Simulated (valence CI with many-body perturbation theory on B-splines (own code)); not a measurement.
## Cf¹⁷⁺: calculated level list

Method: relativistic CI+MBPT: three valence electrons over a frozen Dirac-Fock core [Xe] 4f14 5d10, a basis of 7 s, 7 p, 7 d, 7 f, 4 g, 2 h functions for each j, with the one-electron correlation potential Σ1 (screened to all orders), the two-electron term Σ2, the three-electron term Σ3, Breit, model QED; selected single and double excitations, second order for the rest, scaled by the run's own slope (own B-spline code, finite nucleus).

No measured levels were compared; by estimate terms of the open shell hold to a few per cent of their energy, and close levels can change places; configurations with another count of f electrons can be misplaced by thousands of cm⁻¹.

Levels 1 to 45 of 191, with energies above the lowest level, (5f5/2 6s^2) J=5/2. "Leading %" is the weight of the configuration and term that name the level; weights of strongly mixed levels are sums over their largest components and can fall short. In the jj column 3d3/2^4 stands for four electrons in 3d with j = 3/2. Lifetimes count E1, E2, E3, M1 and M2 decay at the calculated energies, and are blank where another channel may lead or the interval is too uncertain; long ones can be off by a factor of two.

| No. | Configuration | Term | J | E (cm⁻¹) | Leading % | Lifetime | g | Second component | Leading jj |
| --- | --- | --- | --- | --- | --- | --- | --- | --- | --- |
| 1 | 5f 6s2 | 2F° | 5/2 | 0 | 99 |  | 0.855 |  | 5f5/2 6s^2 (99 %) |
| 2 | 5f 6s2 | 2F° | 7/2 | 21023 | 99 | 9.29 ms | 1.142 |  | 5f7/2 6s^2 (99 %) |
| 3 | 6s2 6p | 2P° | 1/2 | 21752 | 99 | 4.56 s | 0.664 |  | 6s^2 6p1/2 (99 %) |
| 4 | 5f2 6s | 4H | 7/2 | 199490 | 89 | 492 ns | 0.692 | 10 % 5f2 6s 2G | 5f5/2^2 6s (96 %) |
| 5 | 5f2 6s | 4H | 9/2 | 205450 | 68 | 96.1 ns | 0.987 | 15 % 5f2 6s 2H | 5f5/2^2 6s (83 %) |
| 6 | 5f2 6s | 4F | 3/2 | 207590 | 78 | 7.52 ns | 0.475 | 14 % 5f2 6s 2D | 5f5/2^2 6s (82 %) |
| 7 | 5f2 6s | 4F | 5/2 | 209920 | 40 | 72.0 ns | 0.957 | 20 % 5f 6s 6p 4G | 5f5/2^2 6s (44 %) |
| 8 | 5f 6s 6p | 4G | 5/2 | 216590 | 47 | 1.98 ns | 0.796 | 25 % 5f2 6s 4F | 5f5/2 6s 6p1/2 (63 %) |
| 9 | 5f2 6s | 4H | 11/2 | 220410 | 94 | 8.63 ms | 1.128 | 6 % 5f2 6s 2H | 5f5/2 5f7/2 6s (93 %) |
| 10 | 5f2 6s | 4F | 7/2 | 222200 | 64 | 4.18 ns | 1.148 | 10 % 5f 6s 6p 4G | 5f5/2 5f7/2 6s (77 %) |
| 11 | 5f2 6s | 4F | 9/2 | 223350 | 34 | 9.68 ns | 1.147 | 32 % 5f2 6s 2G | 5f5/2 5f7/2 6s (88 %) |
| 12 | 5f 6s 6p | 4G | 7/2 | 230510 | 39 | 477 ps | 1.062 | 19 % 5f2 6s 4F | 5f5/2 6s 6p1/2 (72 %) |
| 13 | 5f2 6s | 2H | 9/2 | 232020 | 72 | 43.6 ns | 0.993 | 18 % 5f2 6s 4F | 5f5/2 5f7/2 6s (86 %) |
| 14 | 5f2 6s | 4F | 5/2 | 232390 | 32 | 1.31 ns | 1.048 | 24 % 5f2 6s 2F | 5f5/2 5f7/2 6s (66 %) |
| 15 | 5f2 6s | 2G | 7/2 | 232500 | 48 | 3.90 ns | 0.972 | 21 % 5f2 6s 2F | 5f5/2 5f7/2 6s (74 %) |
| 16 | 5f2 6s | 4H | 13/2 | 232970 | 90 | 18.7 ms | 1.214 | 10 % 5f2 6s 2I | 5f7/2^2 6s (57 %) |
| 17 | 5f2 6s | 4P | 1/2 | 234800 | 70 | 2.38 ns | 2.436 | 12 % 5f2 6s 2S | 5f5/2^2 6s (70 %) |
| 18 | 5f 6s 6p | 4F | 3/2 | 234940 | 46 | 458 ps | 0.607 | 27 % 5f 6s 6p 2D | 5f5/2 6s 6p1/2 (82 %) |
| 19 | 5f2 6s | 2F | 5/2 | 239020 | 25 | 525 ps | 1.051 | 19 % 5f 6s 6p 4F | 5f5/2 6s 6p1/2 (56 %) |
| 20 | 5f 6s 6p | 4D | 7/2 | 241560 | 41 | 1.59 ns | 1.250 | 23 % 5f 6s 6p 4F | 5f7/2 6s 6p1/2 (86 %) |
| 21 | 6s2 6p | 2P° | 3/2 | 244390 | 99 | 6.37 μs | 1.333 |  | 6s^2 6p3/2 (99 %) |
| 22 | 5f2 6s | 4P | 3/2 | 245110 | 73 | 10.1 ns | 1.475 | 18 % 5f2 6s 2D | 5f5/2 5f7/2 6s (88 %) |
| 23 | 5f2 6s | 4P | 5/2 | 245210 | 51 | 13.9 ns | 1.296 | 31 % 5f2 6s 2F | 5f5/2 5f7/2 6s (96 %) |
| 24 | 5f2 6s | 2H | 11/2 | 246610 | 56 | 22.8 ms | 1.021 | 42 % 5f2 6s 2I | 5f5/2 5f7/2 6s (82 %) |
| 25 | 5f2 6s | 4F | 9/2 | 247690 | 45 | 2.77 ns | 1.209 | 36 % 5f2 6s 2G | 5f7/2^2 6s (86 %) |
| 26 | 5f2 6s | 2D | 3/2 | 252250 | 44 | 9.09 ns | 1.108 | 24 % 5f2 6s 4P | 5f5/2 5f7/2 6s (69 %) |
| 27 | 5f2 6s | 2I | 13/2 | 256970 | 90 | 6.46 ms | 1.091 | 10 % 5f2 6s 4H | 5f5/2 5f7/2 6s (57 %) |
| 28 | 5f 6s 6p | 4G | 9/2 | 258190 | 30 | 472 ps | 1.184 | 26 % 5f 6s 6p 4F | 5f7/2 6s 6p1/2 (79 %) |
| 29 | 5f2 6s | 2F | 7/2 | 259010 | 75 | 65.7 ns | 1.095 | 19 % 5f2 6s 2G | 5f7/2^2 6s (88 %) |
| 30 | 5f2 6s | 2P | 1/2 | 260030 | 48 | 718 ps | 1.541 | 23 % 5f2 6s 4P | 5f5/2 5f7/2 6s (70 %) |
| 31 | 5f2 6s | 2I | 11/2 | 260590 | 58 | 4.10 ms | 0.994 | 38 % 5f2 6s 2H | 5f7/2^2 6s (76 %) |
| 32 | 5f 6s 6p | 2F | 5/2 | 260810 | 40 | 365 ps | 1.033 | 37 % 5f 6s 6p 2D | 5f7/2 6s 6p1/2 (84 %) |
| 33 | 5f 6s 6p | 2G | 7/2 | 264390 | 52 | 296 ps | 1.016 | 15 % 5f 6s 6p 2F | 5f7/2 6s 6p1/2 (88 %) |
| 34 | 5f2 6s | 2D | 5/2 | 266950 | 52 | 3.78 ns | 1.320 | 37 % 5f2 6s 4P | 5f7/2^2 6s (93 %) |
| 35 | 5f2 6s | 2P | 1/2 | 269010 | 43 | 360 ps | 1.559 | 31 % 6s 6p2 4P | 6s 6p1/2^2 (52 %) |
| 36 | 5f2 6s | 2P | 3/2 | 277240 | 76 | 141 ns | 1.218 | 20 % 5f2 6s 2D | 5f7/2^2 6s (76 %) |
| 37 | 5f2 6s | 2S | 1/2 | 308980 | 82 | 1.24 ns | 1.989 | 6 % 6s 6p2 4P | 5f7/2^2 6s (76 %) |
| 38 | 5f3 | 4I° | 9/2 | 418330 | 72 | 6.06 ns | 0.781 | 22 % 5f3 2H° | 5f5/2^3 (88 %) |
| 39 | 5f3 | 4F° | 3/2 | 431420 | 32 | 1.11 ns | 0.810 | 32 % 5f3 2D° | 5f5/2^3 (78 %) |
| 40 | 5f 6s 6p | 4F | 7/2 | 434270 | 44 | 1.08 ns | 1.141 | 26 % 5f 6s 6p 4G | 5f5/2 6s 6p3/2 (97 %) |
| 41 | 5f3 | 4I° | 11/2 | 434810 | 91 | 16.8 ns | 0.975 | 8 % 5f3 2H° | 5f5/2^2 5f7/2 (95 %) |
| 42 | 5f 6s 6p | 4F | 5/2 | 435670 | 47 | 452 ps | 1.054 | 24 % 5f 6s 6p 4D | 5f5/2 6s 6p3/2 (98 %) |
| 43 | 5f2 6p | 4I° | 9/2 | 439210 | 55 | 150 ps | 0.822 | 32 % 5f2 6p 2H° | 5f5/2^2 6p1/2 (96 %) |
| 44 | 5f 6s 6p | 4D | 3/2 | 440710 | 61 | 525 ps | 0.933 | 30 % 5f 6s 6p 4F | 5f5/2 6s 6p3/2 (97 %) |
| 45 | 5f3 | 4G° | 5/2 | 441340 | 40 | 440 ps | 0.752 | 18 % 5f3 2F° | 5f5/2^3 (60 %) |

Where two levels of one J and parity lie close, their mixing, g and order are uncertain.

The ionisation energy to 6s2 1S_0 of the next ion comes out as 325.32 eV (NIST: 334 ± 16 eV (theoretical)). All 191 levels together are meant to be complete up to 805980 cm⁻¹.

Cost: the run behind this took 95 s of wall time on one thread of Intel Xeon at 2.3 GHz. The host was shared with other jobs.
